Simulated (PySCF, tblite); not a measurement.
Isomers of C8H9 (doublet state). Method: GFN2-xTB as coded in tblite; computed harmonic values from a numerical Hessian at the method's own geometry, unscaled. Against measured fundamentals such values can be off by several per cent, at times by over 20. One conformer each. Open shells enter through the occupations alone, without spin polarisation, and single modes of such species can be off by tens of per cent.

Electronic energies: B3LYP/pcH-1 single points on the GFN2-xTB geometries (PySCF, gas phase).

```json
{"SMILES": "C#C[C@H]1[CH]/C1=C\\CC", "electronic energy, lowest = 0 (kJ/mol)": "314.8"}
{"SMILES": "C=C[C@@]12C=CC[C]1C2", "electronic energy, lowest = 0 (kJ/mol)": "228.9"}
{"SMILES": "[H]/[C]=C1/C=CCC(=C)C1", "electronic energy, lowest = 0 (kJ/mol)": "170.9"}
{"SMILES": "C=C1[C]=CCC(=C)C1", "electronic energy, lowest = 0 (kJ/mol)": "163.5"}
{"SMILES": "C=C1[CH]C=CC(=C)C1", "electronic energy, lowest = 0 (kJ/mol)": "0.0"}
{"SMILES": "[CH2]C#CCC(C)=C=C", "electronic energy, lowest = 0 (kJ/mol)": "237.7"}
{"SMILES": "C=C[CH]/C=C\\C#CC", "electronic energy, lowest = 0 (kJ/mol)": "106.3"}
```

Question: How do GFN2-xTB zero-point energies change the relative energies?

Answer: 
| SMILES | ZPE (kJ/mol) | of it from modes above 1550 cm⁻¹ | electronic (kJ/mol) | with ZPE, lowest = 0 (kJ/mol) | lowest mode (cm⁻¹) | rings |
| --- | --- | --- | --- | --- | --- | --- |
| C=C1[CH]C=CC(=C)C1 | 362.8 | 184.1 | 0.0 | 0.0 | 65 | 1 |
| C=C[CH]/C=C\C#CC | 353.5 | 187.3 | 106.3 | 96.9 | 19 | 0 |
| C=C1[C]=CCC(=C)C1 | 362.8 | 194.1 | 163.5 | 163.4 | 82 | 1 |
| [H]/[C]=C1/C=CCC(=C)C1 | 362.1 | 194.3 | 170.9 | 170.2 | 81 | 1 |
| C=C[C@@]12C=CC[C]1C2 | 363.2 | 184.0 | 228.9 | 229.2 | 78 | 2 |
| [CH2]C#CCC(C)=C=C | 348.1 | 188.8 | 237.7 | 222.9 | 31 | 0 |
| C#C[C@H]1[CH]/C1=C\CC | 352.8 | 189.4 | 314.8 | 304.8 | 40 | 1 |

The zero-point energies span 15.1 kJ/mol, from `[CH2]C#CCC(C)=C=C` to `C=C[C@@]12C=CC[C]1C2`. The lowest isomer stays, but the order above it changes.

Question: And how do the electronic energies of GFN2-xTB itself compare?

Answer: `C=C1[CH]C=CC(=C)C1` 0.0; `C=C[CH]/C=C\C#CC` 139.1; `C=C1[C]=CCC(=C)C1` 157.4; `[H]/[C]=C1/C=CCC(=C)C1` 173.9; `C=C[C@@]12C=CC[C]1C2` 178.0; `[CH2]C#CCC(C)=C=C` 257.4; `C#C[C@H]1[CH]/C1=C\CC` 287.2 kJ/mol, lowest = 0. Against the energies above, taken from the same isomer `C=C1[CH]C=CC(=C)C1`, the largest difference is 50.9 kJ/mol.

Question: What do entropy and thermal enthalpy add at 298.15 K and 1 bar (rigid rotor, harmonic oscillator, one conformer each)?

Answer: 
```json
{"SMILES": "C=C1[CH]C=CC(=C)C1", "point group": "Cs", "symmetry number": "1", "S (J/(mol K))": "358.6", "H − H(0) (kJ/mol)": "22.05", "ZPE + H − H(0) − TS (kJ/mol)": "278.0"}
{"SMILES": "C=C1[C]=CCC(=C)C1", "point group": "C1", "symmetry number": "1", "S (J/(mol K))": "360.9", "H − H(0) (kJ/mol)": "22.39", "ZPE + H − H(0) − TS (kJ/mol)": "277.6"}
{"SMILES": "[H]/[C]=C1/C=CCC(=C)C1", "point group": "C1", "symmetry number": "1", "S (J/(mol K))": "360.8", "H − H(0) (kJ/mol)": "22.48", "ZPE + H − H(0) − TS (kJ/mol)": "277.0"}
{"SMILES": "C=C[C@@]12C=CC[C]1C2", "point group": "C1", "symmetry number": "1", "S (J/(mol K))": "354.9", "H − H(0) (kJ/mol)": "21.71", "ZPE + H − H(0) − TS (kJ/mol)": "279.1"}
{"SMILES": "[CH2]C#CCC(C)=C=C", "point group": "C1", "symmetry number": "1", "S (J/(mol K))": "428.8", "H − H(0) (kJ/mol)": "30.17", "ZPE + H − H(0) − TS (kJ/mol)": "250.4"}
{"SMILES": "C#C[C@H]1[CH]/C1=C\\CC", "point group": "C1", "symmetry number": "1", "S (J/(mol K))": "408.4", "H − H(0) (kJ/mol)": "27.82", "ZPE + H − H(0) − TS (kJ/mol)": "258.9"}
```

S holds R ln(2S + 1) for the spin.

Not tabulated: `C=C[CH]/C=C\C#CC` (lowest mode only 19 cm⁻¹).

Wall time of the runs with 17 atoms in the input: PySCF (7 runs), 67 s to 2.8 min each. They ran on one thread of various AMD EPYC and Arm Neoverse processors. The times give a sense of scale. The hosts were shared with other jobs, which can slow a run.
